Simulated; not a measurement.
A set of 12 reactions (ligand exchange), with CCSD(T)/CBS values in kJ/mol:

```tsv
reaction	ΔE
`O=[C]([SiH3])[SnH3]` + `BNCC` → `BN([SiH3])CC` + `O=[CH][SnH3]`	-47.5
`C[CH]([SiH3])[AlH][AlH2]` + `[SiH3]C[SeH]` → `[SiH3]C[Se][SiH3]` + `C[CH2][AlH][AlH2]`	-51.1
`C[SiH2][SiH](F)F` + `S[SiH2]Cl` → `C[SiH2]S[SiH2]Cl` + `F[SiH2]F`	-79.5
`[NH2][AlH][BH]F` + `OCF` → `FBOCF` + `[NH2][AlH2]`	-181.3
`NB(S)Cl` + HBr → `NB(S)Br` + HCl	2.2
`[NH2][Sb]([SiH3])[InH2]` + `N[SiH2]N` → `N[SiH2][NH][InH2]` + `[NH2][SbH][SiH3]`	38.3
`N[SiH](O)F` + HCl → `N[SiH](O)Cl` + H–F	47.5
`[F][In]([Br])[Br]` + HCl → `[Cl][In]([Br])[Br]` + H–F	-62.4
`N[SiH](F)[SiH2]F` + `N[SiH3]` → `F[SiH2]N[SiH3]` + `N[SiH2]F`	-103.9
`N=CC(O)=C[SiH3]` + `BN[SiH2]Cl` → `BN([SiH3])[SiH2]Cl` + `C=C(O)C=N`	-64.6
`[SiH3][SiH]1C=CS1` + `OB(O)Br` → `OB(Br)O[SiH3]` + `C1=CS[SiH2]1`	-84.9
`F[Si](F)(Cl)[GeH3]` + CH₃SH → `CS[Si](F)(F)Cl` + GeH₄	-51.5
```

Calculated with an electronic-structure code (gas phase, PBE0-D4/def2-TZVP geometries, no zero-point term in ΔE). CCSD(T)/CBS adds triple-zeta CCSD(T) − MP2 to the extrapolated MP2 energy (def2 sets, frozen cores). This one scheme is used for every species. DFT in def2-TZVPP. B3LYP here is the variant with VWN-RPA as its local correlation; programs differ in this. def2 core potentials past Kr. For Br, Ge, In, Sb, Se, Sn outer-core shells are correlated without core-valence functions, which leaves a few kJ/mol of doubt a bond. Scalar relativity is left out up to krypton. One conformer a species, not always the lowest. Close contacts that the SMILES don't draw, and that count in the energies: In···N 2.39 Å in `N[SiH2][NH][InH2]`.

Give the mean, mean absolute and largest difference (level minus CCSD(T)/CBS, kJ/mol) for: r2SCAN-D4, PBE0-D4, B3LYP-D4, ωB97X-V, B2PLYP, r2SCAN, PBE0, B3LYP, CCSD(T)/def2-TZVPP, HF/def2-QZVPP, MP2/def2-QZVPP, SCS-MP2/def2-QZVPP, MP2/CBS(def2), CCSD/CBS(def2). (Estimate.)

The calculation gave: 
```json
{"level": "r2SCAN-D4", "mean": "3.5", "mean absolute": "4.9", "largest": "8.6"}
{"level": "PBE0-D4", "mean": "5.6", "mean absolute": "7.0", "largest": "19.7"}
{"level": "B3LYP-D4", "mean": "3.4", "mean absolute": "4.2", "largest": "9.0"}
{"level": "ωB97X-V", "mean": "2.1", "mean absolute": "3.7", "largest": "-8.6"}
{"level": "B2PLYP", "mean": "1.7", "mean absolute": "3.6", "largest": "6.9"}
{"level": "r2SCAN", "mean": "3.9", "mean absolute": "5.2", "largest": "9.6"}
{"level": "PBE0", "mean": "7.0", "mean absolute": "7.8", "largest": "18.4"}
{"level": "B3LYP", "mean": "6.1", "mean absolute": "7.1", "largest": "15.2"}
{"level": "CCSD(T)/def2-TZVPP", "mean": "0.0", "mean absolute": "2.7", "largest": "-9.9"}
{"level": "HF/def2-QZVPP", "mean": "-5.2", "mean absolute": "9.4", "largest": "-27.3"}
{"level": "MP2/def2-QZVPP", "mean": "-4.7", "mean absolute": "5.5", "largest": "-12.5"}
{"level": "SCS-MP2/def2-QZVPP", "mean": "-3.9", "mean absolute": "4.5", "largest": "-11.2"}
{"level": "MP2/CBS(def2)", "mean": "-4.7", "mean absolute": "6.2", "largest": "-13.4"}
{"level": "CCSD/CBS(def2)", "mean": "-0.4", "mean absolute": "1.3", "largest": "-3.8"}
```

The largest T1 diagnostic in the set is 0.016, for `O=[C]([SiH3])[SnH3]` (customary mark 0.02).

CCSD(T)/CBS is a level of theory with its own doubt, and the functionals carry their triple-zeta basis error, so these figures describe this set and don't rank the functionals.

Wall-clock times of runs on species here (2 to 15 atoms): PBE0-D4/def2-TZVPP single point (45 runs), 0.15 to 12 s each on 2 to 4 threads, plus one NVIDIA H100 GPU for one of the runs; r2SCAN-D4/def2-TZVPP single point (45 runs), 0.5 to 12 s each on 2 to 4 threads, plus one NVIDIA H100 GPU for one of the runs; wB97X-V/def2-TZVPP single point (45 runs), 0.4 to 18 s each on 2 to 4 threads, plus one NVIDIA H100 GPU for one of the runs; MP2/def2-QZVPP single point (32 runs), 4.3 to 62 s each on 2 to 4 threads, plus one NVIDIA H100 GPU for 2 of the runs; PBE0-D4/def2-TZVP relaxation (45 runs), 0.65 s to 2.4 min each on 2 to 4 threads, plus one NVIDIA H100 GPU for 3 of the runs; PBE0-D4/def2-TZVP vibrational analysis (38 runs), 1.2 s to 7.2 min each on 2 to 4 threads, plus one NVIDIA H100 GPU for 3 of the runs. They ran on various AMD EPYC, Arm Neoverse and Intel Xeon processors (where recorded). Some hosts and some GPUs were shared, and the program was a development build.
